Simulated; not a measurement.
Results of a calculation; reference values are marked as such.
Species: neutral tin. Configuration: [Kr] 4d10 5s2 5p2.

Level of theory: scalar-relativistic Kohn-Sham, TASK exchange with Perdew-Wang LDA correlation, spin-polarised, spherical densities, finite nucleus; open shells are filled with parallel spins first (spin-orbit coupling, left out, can overturn this in heavy ions); meta-GGA in the generalised Kohn-Sham scheme; Fermi nuclear charge, rms radius 4.6519 fm (a radial shooting solver on a logarithmic mesh with Libxc functionals).

Energy parts (eV):
| part | energy |
|---|---|
| total | -168074.898 |
| kinetic | 175449.799 |
| electron-nucleus | -406460.032 |
| Hartree | 67396.665 |
| exchange-correlation | -4461.330 |

Orbitals (lengths in bohr, moments of r in powers of bohr; r(90%) holds 90 % of the orbital's charge):
1s up: occ. 1; eigenvalue (eV) -29069.24; <1/r> 53.05; <r^4> 3.423e-06; <r> 0.02908; r(90%) 0.0523
1s down: occ. 1; eigenvalue (eV) -29069.19; <1/r> 53.05; <r^4> 3.423e-06; <r> 0.02908; r(90%) 0.0523
2s up: occ. 1; eigenvalue (eV) -4409.182; <1/r> 12.12; <r^4> 0.0005962; <r> 0.1256; r(90%) 0.194
2s down: occ. 1; eigenvalue (eV) -4409.178; <1/r> 12.12; <r^4> 0.0005962; <r> 0.1256; r(90%) 0.194
2p up: occ. 3; eigenvalue (eV) -3956.914; <1/r> 11.64; <r^4> 0.0004289; <r> 0.1097; r(90%) 0.179
2p down: occ. 3; eigenvalue (eV) -3956.882; <1/r> 11.64; <r^4> 0.0004289; <r> 0.1097; r(90%) 0.179
3s up: occ. 1; eigenvalue (eV) -857.9277; <1/r> 4.311; <r^4> 0.02658; <r> 0.3394; r(90%) 0.499
3s down: occ. 1; eigenvalue (eV) -857.8991; <1/r> 4.311; <r^4> 0.02658; <r> 0.3394; r(90%) 0.499
3p up: occ. 3; eigenvalue (eV) -709.3453; <1/r> 4.102; <r^4> 0.02812; <r> 0.3377; r(90%) 0.508
3p down: occ. 3; eigenvalue (eV) -709.3092; <1/r> 4.102; <r^4> 0.02812; <r> 0.3377; r(90%) 0.507
3d up: occ. 5; eigenvalue (eV) -479.9411; <1/r> 3.866; <r^4> 0.02562; <r> 0.3146; r(90%) 0.496
3d down: occ. 5; eigenvalue (eV) -479.9090; <1/r> 3.866; <r^4> 0.02561; <r> 0.3146; r(90%) 0.496
4s up: occ. 1; eigenvalue (eV) -138.6152; <1/r> 1.688; <r^4> 0.8840; <r> 0.8233; r(90%) 1.19
4s down: occ. 1; eigenvalue (eV) -138.5684; <1/r> 1.687; <r^4> 0.8853; <r> 0.8236; r(90%) 1.19
4p up: occ. 3; eigenvalue (eV) -93.2486; <1/r> 1.533; <r^4> 1.290; <r> 0.8902; r(90%) 1.31
4p down: occ. 3; eigenvalue (eV) -93.2181; <1/r> 1.532; <r^4> 1.287; <r> 0.8902; r(90%) 1.31
4d up: occ. 5; eigenvalue (eV) -27.0158; <1/r> 1.217; <r^4> 4.086; <r> 1.103; r(90%) 1.72
4d down: occ. 5; eigenvalue (eV) -26.8412; <1/r> 1.225; <r^4> 3.791; <r> 1.092; r(90%) 1.69
5s up: occ. 1; eigenvalue (eV) -12.1739; <1/r> 0.5304; <r^4> 76.99; <r> 2.449; r(90%) 3.67
5s down: occ. 1; eigenvalue (eV) -10.1687; <1/r> 0.5553; <r^4> 67.24; <r> 2.362; r(90%) 3.53
5p up: occ. 2; eigenvalue (eV) -4.5244; <1/r> 0.4115; <r^4> 207.3; <r> 3.098; r(90%) 4.68

The highest occupied level is 5p up at -4.524 eV. The density falls to 0.001 e/bohr^3 at r = 4.68 bohr. Summed over all electrons, <r^2> = 59.15 bohr^2, which gives a Langevin (diamagnetic) susceptibility term of -46.8 x 10^-6 cm^3/mol. The electron density at the nucleus is 1.969e+05 e/bohr^3 (large components only). The spin density at the nucleus is -5.387 e/bohr^3 (1s -0.477, 2s 0.078, 3s 0.008, 4s 0.439, 5s -5.435). For comparison, the ionisation energy in NIST's Atomic Spectra Database is 7.344 eV (measured). In exact Kohn-Sham theory the highest level is minus the ionisation energy, but local and semilocal functionals leave it too shallow, through self-interaction and a potential that decays too fast; potentials with the right tail come closer. Spin moment in Bohr magnetons: 2.

Empty levels of this run are not shown, since the potential may be unsettled where no density lies.

The calculation behind this took 0.34 s of wall time on one thread (processor not recorded).
